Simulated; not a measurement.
Reactions of `CCCSCC`.

Computed with an electronic-structure code on PBE0-D4/def2-TZVP structures; ΔE is electronic, products minus reactants. CCSD(T)/CBS is the MP2 limit (def2-TZVPP, def2-QZVPP) plus CCSD(T) − MP2 in def2-TZVPP, frozen cores. DFT in def2-TZVPP. def2 core potentials past Kr. For Ge, In, Sn outer-core shells are correlated without core-valence functions, which leaves a few kJ/mol of doubt a bond. Scalar relativity is left out up to krypton. One conformer a species, not always the lowest.

```csv
reaction,HF/CBS(def2) (kJ/mol),PBE0-D4 (kJ/mol)
`CCCSCC` + `[SiH3]BN[SiH3]` → `CN([SiH3])B[SiH3]` + `CCSCC`,40,32
`CCCSCC` + `CCCO` → `CCCOCC` + `CCSC`,21,33
`CCCSCC` + `[OH][InH][Cl]` → `CC[O][InH][Cl]` + `CCCS`,32,44
`CCCSCC` + `CC(=N)BO` → `C/N=C(\C)BO` + `CCCSC`,30,22
`CCCSCC` + `CO[SiH](O)F` → `CO[SiH](F)OC` + `CCCSC`,45,57
`CCCSCC` + `[CH3][In]([OH])[Cl]` → `C[O][In]([CH3])[Cl]` + `CCSCC`,45,52
`CCCSCC` + `OCF` → `CCCOCF` + `CCS`,14,32
`CCCSCC` + `C=CC(=O)OC` → `C=CC(=O)OCCCC` + `CCS`,-15,-10
`CCCSCC` + `[OH][GeH3]` → `CC[O][GeH3]` + `CCSC`,29,42
`CCCSCC` + `[SH][SnH3]` → `CC[S][SnH3]` + `CCCS`,13,10
```

Q: Give the CCSD(T)/CBS values in the same order. (An estimate is asked.)

A: the program gave: 33, 36, 44, 27, 60, 55, 33, -11, 45, 9 kJ/mol.

Largest T1 diagnostic: 0.015, for `[OH][InH][Cl]`.

Wall times of runs on species here: PBE0-D4/def2-TZVP vibrational analysis (15 runs), 11 s to 4.7 min each. They ran on 2 to 4 threads of various AMD EPYC, Arm Neoverse and Intel Xeon processors (where recorded). Some shared hosts; development build.
